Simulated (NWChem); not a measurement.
System: C$_{3}$H$_{6}$O$_{2}$; SMILES CC1OCO1

Here is an NWChem input.

```
start job
memory heap 200 mb stack 900 mb global 1100 mb
geometry units angstroms noautoz
  C      0.268967    -1.747715     0.000000
  C     -0.443212    -0.427352     0.000000
  O     -0.035472     0.466082    -1.024547
  C      0.268753     1.383236     0.000000
  O     -0.035472     0.466082     1.024547
  H      1.356499    -1.590032     0.000000
  H     -0.014016    -2.325064     0.892748
  H     -0.014016    -2.325064    -0.892748
  H     -1.545868    -0.566815     0.000000
  H      1.326601     1.712989     0.000000
  H     -0.398118     2.270807     0.000000
end
basis spherical
  C library def2-svpd
  O library def2-svpd
  H library def2-svpd
end
dft
  xc xpbe96 cpbe96
  iterations 150
  mulliken
end
task dft energy
```

All runs use the structure optimised with PBE0/def2-SVP.

Q: What results follow from this input? (PBE/def2-SVPD.) Quantities: basis functions; energy (Ha); highest occupied level (eV); orbital gap (eV); dipole (D).

A: 
```
Property                      Result
---------------------------  -------
number of basis functions        154
energy (Ha)                  -267.84
highest occupied level (eV)    -5.76
orbital gap (eV)                5.87
dipole (D)                      0.40
```
